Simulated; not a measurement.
Values are calculated unless marked as measured or tabulated.
All-electron atom: Dy IV in [Xe] 4f9 (the NIST ground configuration). Code: a radial shooting solver on a logarithmic mesh with Libxc functionals. Model: Dirac Kohn-Sham, LDA (Slater exchange, Perdew-Zunger correlation), spin-unpolarised, spherical densities, point nucleus; open shells fill j = l - 1/2 first.

Unscreened Slater integrals over Kohn-Sham orbitals (hartree). Large and small components are both included.

\begin{tabular}{lr}
integral & value \\ \hline
F0(4f7/2,4f7/2) & 1.1485 \\
F2(4f7/2,4f7/2) & 0.53833 \\
F4(4f7/2,4f7/2) & 0.33622 \\
F6(4f7/2,4f7/2) & 0.24145 \\
F0(4f7/2,4f5/2) & 1.1565 \\
F2(4f7/2,4f5/2) & 0.54242 \\
F4(4f7/2,4f5/2) & 0.33884 \\
G2(4f7/2,4f5/2) & 0.54109 \\
G4(4f7/2,4f5/2) & 0.33806 \\
G6(4f7/2,4f5/2) & 0.24280 \\
F0(4f7/2,5p3/2) & 0.71736 \\
F2(4f7/2,5p3/2) & 0.24440 \\
G2(4f7/2,5p3/2) & 0.12662 \\
G4(4f7/2,5p3/2) & 0.097802 \\
F0(4f7/2,5p1/2) & 0.75472 \\
G4(4f7/2,5p1/2) & 0.11293 \\
F0(4f5/2,4f5/2) & 1.1647 \\
F2(4f5/2,4f5/2) & 0.54664 \\
F4(4f5/2,4f5/2) & 0.34157 \\
F0(4f5/2,5p3/2) & 0.71931 \\
F2(4f5/2,5p3/2) & 0.24248 \\
G2(4f5/2,5p3/2) & 0.12357 \\
G4(4f5/2,5p3/2) & 0.095810 \\
F0(4f5/2,5p1/2) & 0.75696 \\
G2(4f5/2,5p1/2) & 0.14487 \\
F0(5p3/2,5p3/2) & 0.59706 \\
F2(5p3/2,5p3/2) & 0.32212 \\
F0(5p3/2,5p1/2) & 0.61505 \\
G2(5p3/2,5p1/2) & 0.32782 \\
F0(5p1/2,5p1/2) & 0.63540 \\
\end{tabular}

The calculation behind this needed 0.18 s (wall time) on one thread (processor not recorded).
